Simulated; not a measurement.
Problem. Name a neutral molecule of C, Cl, O, Si and H with size of the dipole moment (B3LYP/def2-TZVPP) between 0.15 and 0.45 D and LUMO energy (B3LYP/def2-TZVPP) between -0.75 and -0.45 eV (PBE0-D4/def2-TZVP geometry).

Solution. `O/C=C(\O)[SiH2]Cl` (0.26 D, -0.47 eV). Other molecules can fit too; these were computed, each in one conformer that needn't be the lowest.

B3LYP here is the variant with VWN-RPA as its local correlation; programs differ in this.

Wall-clock time of a run on this molecule: PBE0-D4/def2-TZVP relaxation, 2 min. It ran on 4 threads of Arm Neoverse V1. Shared host; development build.
